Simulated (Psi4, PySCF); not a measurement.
Input for PySCF:
```python
from pyscf import gto, scf, dft

mol = gto.Mole()
mol.atom = '''
    P     0.002989   -0.000868    0.113616
    H    -0.022211    1.044629   -0.844191
    H    -0.022621   -1.031604   -0.860048
'''
mol.basis = '6-31g*'
mol.charge = 1
mol.spin = 0
mol.verbose = 3
mol.build()

mf = dft.RKS(mol)
mf.xc = 'pbe0'
mf.grids.atom_grid = (99, 590)
mf.grids.prune = None
mf.kernel()
```

Question: Give the equivalent Psi4 input.

Answer: One answer among several that fit: 
```
memory 2 GB

molecule mol {
1 1
P     0.002989   -0.000868    0.113616
H    -0.022211    1.044629   -0.844191
H    -0.022621   -1.031604   -0.860048
}

set {
  basis 6-31g*
  reference rks
  scf_type pk
  puream true
  d_convergence 1e-8
  dft_radial_points 99
  dft_spherical_points 590
}

energy('pbe0')
print_variables()
```

Both were run: PySCF gave -341.979089 Eh and Psi4 -341.979089 Eh, 0.000 mEh apart.
